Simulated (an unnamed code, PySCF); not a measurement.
Pulling on the Ga1–H2 bond in FGaH4O (SMILES O.[F][GaH2]) (multiplicity 1 held, fragments rigid). Energies count from the point at 1.557 Å.
Geometry at that point (charge 0, multiplicity 1):
```
atom    x (Å)    y (Å)    z (Å)
----  -------  -------  -------
Ga     0.3546  -0.4193  -0.0457
H      0.6278  -1.1926   1.2783
H      1.2666  -0.1870  -1.2956
F     -1.4140  -0.2832  -0.4327
O      0.0384   1.6280   0.6115
H     -0.9085   1.5997   0.3859
H      0.4416   2.3020   0.0500
```

R- and RO- levels are restricted; in cc, def2 and unpolarised 6-31G sets they are followed outwards from rest. Unrestricted levels (U-) break spin symmetry where that is lower. Curves can end on different states.

Rows in LANL2DZ carry no dispersion term and start afresh at each structure. LANL2DZ brings its own core potentials from Na on.

Run with the unnamed code (Gaussian basis) for Hartree–Fock, density functionals and correlated methods; PySCF for LANL2DZ rows.

Q: One of these levels gives 652.3 kJ/mol for the energy at R = 4.984 Å. Which?
A) U-r2SCAN/cc-pVTZ
B) R-PBE/cc-pVTZ
C) U-HF/LANL2DZ
D) R-HF/cc-pVTZ

A: D, R-HF/cc-pVTZ. The others give 278.7 (U-HF/LANL2DZ), 442.8 (R-PBE/cc-pVTZ), 349.5 (U-r2SCAN/cc-pVTZ)

Doubts at one or more of the structures used: a spin-contaminated determinant (U-HF/LANL2DZ, U-r2SCAN/cc-pVTZ); a restricted determinant that unrestricted orbitals would lower (R-HF/cc-pVTZ, R-PBE/cc-pVTZ).

The unnamed code is an electronic-structure program.
